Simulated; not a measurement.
Reactions of C$_{2}$H$_{6}$OSSi (`[SiH3]SC1CO1`).

Calculated with an electronic-structure code (gas phase, PBE0-D4/def2-TZVP geometries, no zero-point term in ΔE). CCSD(T)/CBS adds triple-zeta CCSD(T) − MP2 to the extrapolated MP2 energy (def2 sets, frozen cores). This one scheme is used for every species, atoms too. DFT in def2-TZVPP. No spin–orbit coupling; open shells (•) take unrestricted orbitals. Spin–orbit coupling would lower the free atoms: a little for C, O, S, Si. One conformer a species, not always the lowest.

```csv
reaction,CCSD/CBS(def2) (eV),B2PLYP (eV),CCSD(T)/CBS(def2) (eV)
`[SiH3]SC1CO1` → 2 C• + 6 H• + O• + S• + Si•,39.80,39.94,40.51
`[SiH3]SC1CO1` + `O[SiH2][SiH2]O` → `O[SiH2][SiH](O)[SiH3]` + `SC1CO1`,0.60,0.61,0.60
`[SiH3]SC1CO1` → `SC1CO1` + `[SiH2]`,3.00,2.99,3.05
`[SiH3]SC1CO1` → `C[Si]1(S)CO1`,-2.01,-1.98,-2.00
`[SiH3]SC1CO1` → `COC([SiH3])=S`,0.24,0.08,0.17
`[SiH3]SC1CO1` → `S[SiH]1CCO1`,-2.47,-2.37,-2.43
```

Largest T1 diagnostic: 0.017, for `COC([SiH3])=S`.

Wall-clock times of runs on species here: PBE0-D4/def2-TZVP vibrational analysis (4 runs), 0.9 s to 3 min each. They ran on 2 to 4 threads of Arm Neoverse V1 (where recorded). Some shared hosts; development build.
